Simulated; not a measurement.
Saddle point of CH$_{10}$FNSi, closed shell (CH₆Si ([CH3][SiH3]) + NH₃ + HF → SiH₃F ([F][SiH3]) + CH₄ + NH₃; bonds formed: Si1–F7, C2–H8, H6–N9; bonds broken: Si1–C2, H6–F7, H8–N9), PBE0-D4/def2-TZVP structure:

| atom | x (Å) | y (Å) | z (Å) |
| --- | --- | --- | --- |
| Si1 | -1.3920 | -0.0367 | -0.1707 |
| C2 | 0.0745 | 0.0880 | 1.3182 |
| H3 | -1.1228 | -0.7611 | -1.4645 |
| H4 | -1.7721 | -1.2935 | 0.6099 |
| H5 | -2.6996 | 0.6634 | 0.0046 |
| H6 | 1.0925 | 0.6399 | -1.4766 |
| F7 | -0.6696 | 1.4036 | -0.7899 |
| H8 | 0.7396 | -0.1375 | 0.0483 |
| N9 | 1.5054 | -0.1427 | -0.9682 |
| H10 | 0.8532 | 0.8453 | 1.4753 |
| H11 | 0.3008 | -0.8342 | 1.8539 |
| H12 | -0.7908 | 0.5282 | 1.8386 |
| H13 | 1.3975 | -0.9896 | -1.5135 |
| H14 | 2.4833 | 0.0268 | -0.7654 |

Energies are electronic, without zero-point energy. Barriers and step energies count from the start structure reached by relaxing down the imaginary mode; all methods use the PBE0-D4 structures, on which another method's saddle can fall below an end. Program: an electronic-structure code. Basis: def2-TZVPP, with def2-QZVPP for the basis limit. Cores are frozen in the correlated methods. B3LYP uses VWN-RPA correlation. Extrapolation: Hartree–Fock as exp(−7.88 √X), correlation as X^−2.97.

```json
{"method": "SPW92", "barrier (eV)": "1.133", "step energy (eV)": "-0.560"}
{"method": "PBE-D4", "barrier (eV)": "1.557", "step energy (eV)": "-0.709"}
{"method": "BLYP-D4", "barrier (eV)": "1.737", "step energy (eV)": "-0.873"}
{"method": "r2SCAN-D4", "barrier (eV)": "1.550", "step energy (eV)": "-0.877"}
{"method": "B97M-V", "barrier (eV)": "?", "step energy (eV)": "-0.975"}
{"method": "PBE0-D4", "barrier (eV)": "?", "step energy (eV)": "-0.761"}
{"method": "B3LYP-D4", "barrier (eV)": "1.819", "step energy (eV)": "-0.901"}
{"method": "r2SCAN0-D4", "barrier (eV)": "1.663", "step energy (eV)": "-0.881"}
{"method": "BHLYP-D4", "barrier (eV)": "1.953", "step energy (eV)": "-0.990"}
{"method": "CAM-B3LYP-D4", "barrier (eV)": "1.815", "step energy (eV)": "-0.914"}
{"method": "wB97X-V", "barrier (eV)": "1.793", "step energy (eV)": "-0.898"}
{"method": "wB97M-V", "barrier (eV)": "1.721", "step energy (eV)": "-0.917"}
{"method": "B2PLYP", "barrier (eV)": "1.880", "step energy (eV)": "-0.929"}
{"method": "PBE-QIDH", "barrier (eV)": "1.767", "step energy (eV)": "-0.844"}
{"method": "RPA on PBE", "barrier (eV)": "?", "step energy (eV)": "-0.956"}
{"method": "HF", "barrier (eV)": "2.508", "step energy (eV)": "-1.189"}
{"method": "MP2", "barrier (eV)": "1.798", "step energy (eV)": "-0.908"}
{"method": "CCSD", "barrier (eV)": "1.972", "step energy (eV)": "-0.953"}
{"method": "CCSD(T)", "barrier (eV)": "1.869", "step energy (eV)": "-0.915"}
```

(1) Fill in the withheld barriers. (To be estimated.)

T1 diagnostic: at most 0.011.

Answers

(1) Computed: PBE0-D4 1.678; RPA on PBE 1.876; B97M-V 1.655 eV. Each is the energy of the saddle less that of the start structure, by the same method.

For comparison, the barrier by CCSD(T) at an estimated basis limit (MP2 extrapolated from triple and quadruple zeta, plus CCSD(T) − MP2 in triple zeta) is 1.821 eV.

Labels in which every atom is bracketed show which atoms are joined, not bond orders.

For scale, one of the runs: CCSD(T)/def2-TZVPP, 275 basis functions, launched by `dft run in.yaml --threads 8 --pin off --events-out ev --progress --plain --max-ram 19148MiB`. Time: 65 s of wall clock on 8 CPU threads of an Intel Xeon Platinum 8375C; the host was shared. Peak host memory: 7.6 GiB.
